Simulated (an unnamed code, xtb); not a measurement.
## C3H3F3O: 9 structures ranked

9 gas-phase structures of C3H3F3O, from a drawn sample of its isomers (lower ones may exist). Each was relaxed with GFN2-xTB; where two conformers were screened, the lower at r2SCAN-D4/def2-SVP is listed:

A. `FC(F)[C@]1(F)CO1`, a singlet
B. `C[C@]1(F)OC1(F)F`, a singlet
C. `F/C=C/OC(F)F`, a singlet
D. `FC(F)[C@@H]1O[C@@H]1F`, a singlet
E. `COC(F)=C(F)F`, a singlet
F. `FC(F)(F)[C@@H]1CO1`, a singlet
G. `F[C@@H]1COC1(F)F`, a singlet
H. `CC(=O)C(F)(F)F`, a singlet
I. `FC[C@@]1(F)O[C@@H]1F`, a singlet

Problem. Which do you expect lowest at r2SCAN-D4/def2-SVP, and how would the others follow?

Solution. Calculated order at r2SCAN-D4/def2-SVP: H (0.0), B (20.5), G (22.7), F (24.0), C (30.1), D (33.5), A (33.5), I (36.9), E (47.0) kcal/mol. Less than 1 kcal/mol parts D and A, so the order within that pair means little.

Energies above the lowest of each column, in kcal/mol; the last columns are at B3LYP-D3(BJ)/def2-SVP geometries and were run for some of them only (a dash: not run or not comparable):

```
structure  GFN2-xTB  HF/STO-3G  r2SCAN-D4/def2-SVP  B3LYP-D3(BJ)/def2-SVP  CCSD(T)/def2-SVP + ΔMP2/def2-TZVPP
        H       0.0        4.3                 0.0                    0.0                                 0.0
        B       1.8       12.9                20.5                   22.4                                21.6
        G       1.6        0.0                22.7                      –                                   –
        F       6.2       16.8                24.0                      –                                   –
        C       7.0       29.2                30.1                      –                                   –
        D       8.1       25.9                33.5                      –                                   –
        A      10.6       26.5                33.5                      –                                   –
        I      10.9       27.6                36.9                      –                                   –
        E      16.3       30.1                47.0                      –                                   –
```

CCSD(T)/def2-SVP + ΔMP2/def2-TZVPP puts H lowest of those it was run on; HF/STO-3G picks G. Some further structures that were screened fall inside this span and aren't listed. Flexible structures stand in one conformer each, not always the lowest. Frequencies (GFN2-xTB) were run for B, H alone. ΔMP2 is the change of the MP2 energy from the smaller to the larger basis.

Over these structures GFN2-xTB departs from r2SCAN-D4/def2-SVP by 5.6 kcal/mol on average once a common shift is removed. The r2SCAN-D4/def2-SVP energy: about 1.9 s on a shared host (unnamed code).

Hardware for the timed runs behind this: 2 threads of Arm Neoverse V2. The machines were shared with other jobs. The unnamed code was a development build.
